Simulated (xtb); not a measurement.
xtb input (GFN1-xTB):

```bash
xtb mol.xyz --gfn 1 --sp --chrg 0 --uhf 1
```
mol.xyz:
```
4

C     -0.03656811    -0.45071943    -0.08291141
F     -0.12060882    -1.30458171     0.93195011
Cl    -1.43146427     0.54752801    -0.25057898
Cl     1.50822239     0.30221034    -0.21354352
```

Output:

```
           -------------------------------------------------
          |                Calculation Setup                |
           -------------------------------------------------

           -------------------------------------------------
          |                 G F N 1 - x T B                 |
           -------------------------------------------------

        Reference                      10.1021/acs.jctc.7b00118
      * Hamiltonian:
        H0-scaling (s, p, d)           1.850000    2.250000    2.000000
        zeta-weighting                 0.000000
      * Dispersion:
        s8                             2.400000
        a1                             0.630000
        a2                             5.000000
        s9                             0.000000
      * Repulsion:
        kExp                           1.500000
        rExp                           1.000000
      * Coulomb:
        alpha                          2.000000
        third order                    atomic
        anisotropic                    false
      * Halogen bond correction:
        rad-scale                      1.300000
        damping                        0.440000

          ...................................................
          :                      SETUP                      :
          :.................................................:
          :  # basis functions                  28          :
          :  # atomic orbitals                  26          :
          :  # shells                           10          :
          :  # electrons                        25          :
          :  # halogen bonds                     0          :
          :  max. iterations                   250          :
          :  Hamiltonian                  GFN1-xTB          :
          :  restarted?                      false          :
          :  GBSA solvation                  false          :
          :  PC potential                    false          :
          :  electronic temp.          300.0000000     K    :
          :  accuracy                    1.0000000          :
          :  -> integral cutoff          0.2500000E+02      :
          :  -> integral neglect         0.1000000E-07      :
          :  -> SCF convergence          0.1000000E-05 Eh   :
          :  -> wf. convergence          0.2000000E-04 e    :
          :  Broyden damping             0.4000000          :
          :  net charge                          0          :
          :  unpaired electrons                  1          :
          ...................................................

 iter      E             dE          RMSdq      gap      omega  full diag
   1    -15.6902667 -0.156903E+02  0.547E+00    3.76       0.0  T
   2    -15.7089628 -0.186961E-01  0.360E+00    4.07       1.0  T
   3    -15.7093751 -0.412257E-03  0.143E+00    3.91       1.0  T
   4    -15.7103313 -0.956276E-03  0.445E-02    3.97       1.1  T
   5    -15.7103378 -0.641667E-05  0.480E-03    3.97      10.4  T
   6    -15.7103379 -0.880982E-07  0.336E-03    3.97      14.9  T
   7    -15.7103379 -0.227106E-07  0.185E-04    3.97     270.8  T
   8    -15.7103379 -0.116868E-09  0.177E-06    3.97   28317.0  T

   *** convergence criteria satisfied after 8 iterations ***

         #    Occupation            Energy/Eh            Energy/eV
      -------------------------------------------------------------
         1        2.0000           -0.9393700             -25.5616
       ...           ...                  ...                  ...
         7        2.0000           -0.5950190             -16.1913
         8        2.0000           -0.5300294             -14.4228
         9        2.0000           -0.5147720             -14.0077
        10        2.0000           -0.4912228             -13.3669
        11        2.0000           -0.4849115             -13.1951
        12        2.0000           -0.4754299             -12.9371
        13        1.0000           -0.3705204             -10.0824 (HOMO)
        14                         -0.2245440              -6.1102 (LUMO)
        15                         -0.1796248              -4.8878
        16                         -0.0950444              -2.5863
        17                         -0.0672848              -1.8309
        18                         -0.0668254              -1.8184
       ...                                ...                  ...
        26                          0.2315052               6.2996
      -------------------------------------------------------------
                  HL-Gap            0.1459764 Eh            3.9722 eV
             Fermi-level           -0.3602537 Eh           -9.8030 eV

 SCC (total)                   0 d,  0 h,  0 min,  0.003 sec
 SCC setup                      ...        0 min,  0.000 sec (  2.685%)
 Dispersion                     ...        0 min,  0.000 sec (  0.926%)
 classical contributions        ...        0 min,  0.000 sec (  0.434%)
 integral evaluation            ...        0 min,  0.001 sec ( 27.078%)
 iterations                     ...        0 min,  0.001 sec ( 29.888%)
 molecular gradient             ...        0 min,  0.001 sec ( 35.332%)
 printout                       ...        0 min,  0.000 sec (  3.391%)

         :::::::::::::::::::::::::::::::::::::::::::::::::::::
         ::                     SUMMARY                     ::
         :::::::::::::::::::::::::::::::::::::::::::::::::::::
         :: total energy             -15.684392130936 Eh    ::
         :: gradient norm              0.020436585910 Eh/a0 ::
         :: HOMO-LUMO gap              3.972219902076 eV    ::
         ::.................................................::
         :: SCC energy               -15.710337876111 Eh    ::
         :: -> electrostatic           0.017625144631 Eh    ::
         :: repulsion energy           0.027128043549 Eh    ::
         :: dispersion energy         -0.001182298374 Eh    ::
         :: halogen bond corr.         0.000000000000 Eh    ::
         :: add. restraining           0.000000000000 Eh    ::
         :: total charge               0.000000000000 e     ::
         :::::::::::::::::::::::::::::::::::::::::::::::::::::

           -------------------------------------------------
          |                Property Printout                |
           -------------------------------------------------

    * Orbital Energies and Occupations

         #    Occupation            Energy/Eh            Energy/eV
      -------------------------------------------------------------
         1        2.0000           -0.9393700             -25.5616
         2        2.0000           -0.9379057             -25.5217
         3        2.0000           -0.8901520             -24.2223
         4        2.0000           -0.6622653             -18.0212
         5        2.0000           -0.6091970             -16.5771
         6        2.0000           -0.6051964             -16.4682
         7        2.0000           -0.5950190             -16.1913
         8        2.0000           -0.5300294             -14.4228
         9        2.0000           -0.5147720             -14.0077
        10        2.0000           -0.4912228             -13.3669
        11        2.0000           -0.4849115             -13.1951
        12        2.0000           -0.4754299             -12.9371
        13        1.0000           -0.3705204             -10.0824 (HOMO)
        14                         -0.2245440              -6.1102 (LUMO)
        15                         -0.1796248              -4.8878
        16                         -0.0950444              -2.5863
        17                         -0.0672848              -1.8309
        18                         -0.0668254              -1.8184
Note: The following floating-point exceptions are signalling: IEEE_DENORMAL
normal termination of xtb
        19                         -0.0655875              -1.7847
        20                         -0.0649261              -1.7667
        21                         -0.0625184              -1.7012
        22                         -0.0552203              -1.5026
        23                         -0.0254446              -0.6924
        24                          0.1061373               2.8881
       ...                                ...                  ...
        26                          0.2315052               6.2996
      -------------------------------------------------------------
                  HL-Gap            0.1459764 Eh            3.9722 eV
             Fermi-level           -0.3602537 Eh           -9.8030 eV

  Mulliken/CM5 charges         n(s)   n(p)   n(d)
     1C     0.30922  0.32807   1.124  2.567  0.000
     2F    -0.21939 -0.24212   1.824  5.395  0.000
     3Cl   -0.04491 -0.04297   1.944  5.092  0.009
     4Cl   -0.04491 -0.04297   1.944  5.092  0.009

Wiberg/Mayer (AO) data.
largest (>0.10) Wiberg bond orders for each atom

 ---------------------------------------------------------------------------
     #   Z sym  total        # sym  WBO       # sym  WBO       # sym  WBO
 ---------------------------------------------------------------------------
     1   6 C    3.303 --     3 Cl   1.136     4 Cl   1.136     2 F    1.030
     2   9 F    1.142 --     1 C    1.030
     3  17 Cl   1.265 --     1 C    1.136
     4  17 Cl   1.265 --     1 C    1.136
 ---------------------------------------------------------------------------

Topologies differ in total number of bonds
Writing topology from bond orders to xtbtopo.mol

 dipole moment from electron density (au)
     X       Y       Z
   0.0199   0.2131  -0.1653  total (Debye):    0.687

           -------------------------------------------------
          | TOTAL ENERGY              -15.684392130936 Eh   |
          | GRADIENT NORM               0.020436585910 Eh/α |
          | HOMO-LUMO GAP               3.972219902076 eV   |
           -------------------------------------------------

------------------------------------------------------------------------
------------------------------------------------------------------------
 total:
 SCF:
```
